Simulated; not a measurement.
Ga(Me)3(NH3) (C3H12GaN), SMILES N.[CH3][Ga]([CH3])[CH3] (of its parts, which are bonded in the computed structure), neutral, multiplicity 1.

Geometry optimised at B3LYP-D3(BJ)/def2-SVP. The isomer is the one that the SMILES or the coordinates give; other isomers of the formula were not compared.

Two levels are set side by side: PBE/def2-SVPD and CAM-B3LYP/def2-SVPD. Energy differences of separate SCF runs at the same geometry; the states with an electron removed or added have multiplicity 2 and 2. Differences are taken from unrounded values.

| quantity | CAM-B3LYP | PBE | PBE minus CAM-B3LYP |
|---|---|---|---|
| vertical ionisation energy (eV) | 8.84 | 8.39 | -0.45 |
| vertical singlet–triplet gap (eV) | 5.91 | 5.19 | -0.73 |
